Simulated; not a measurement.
All-electron atom: the fermium ion Fm85+ in [Ne] 3s2 3p3.

All-electron calculation, scalar-relativistic Kohn-Sham, PBE, spin-polarised, spherical densities, point nucleus; open shells are filled with parallel spins first (spin-orbit coupling, left out, can overturn this in heavy ions). Program: a radial shooting solver on a logarithmic mesh with Libxc functionals.

Energy parts (hartree):
| part | energy |
|---|---|
| total | -24604.3805 |
| kinetic | 32189.6280 |
| electron-nucleus | -58320.2106 |
| Hartree | 1770.7150 |
| exchange-correlation | -244.5128 |

Orbitals (lengths in bohr, moments of r in powers of bohr; r(max) is where P^2 peaks):
| orbital | occ. | eigenvalue (hartree) | <r> | r(max) |
|---|---|---|---|---|
| 1s up | 1 | -5566.754 | 0.01196 | 0.006886 |
| 1s down | 1 | -5566.130 | 0.01196 | 0.006885 |
| 2s up | 1 | -1315.578 | 0.04978 | 0.04195 |
| 2s down | 1 | -1315.124 | 0.04977 | 0.04196 |
| 2p up | 3 | -1114.660 | 0.04752 | 0.03682 |
| 2p down | 3 | -1114.031 | 0.04751 | 0.03683 |
| 3s up | 1 | -525.8826 | 0.1224 | 0.1157 |
| 3s down | 1 | -523.8874 | 0.1224 | 0.1156 |
| 3p up | 3 | -468.4910 | 0.1258 | 0.1189 |
| 3p down | 0 | -466.5226 | 0.1259 | 0.1189 |
| 3d up | 0 | -434.1516 | 0.1128 | 0.09575 |
| 3d down | 0 | -432.5119 | 0.1127 | 0.09545 |
| 4s up | 0 | -277.3878 | 0.2306 | 0.2326 |
| 4s down | 0 | -276.5898 | 0.2309 | 0.2328 |

The highest occupied level is 3p up at -12748.3 eV. Summed over all electrons, <r^2> = 0.1123 bohr^2, which gives a Langevin (diamagnetic) susceptibility term of -0.0889 x 10^-6 cm^3/mol.

Run time: the run behind this took 0.15 s of wall time on one thread (processor not recorded).
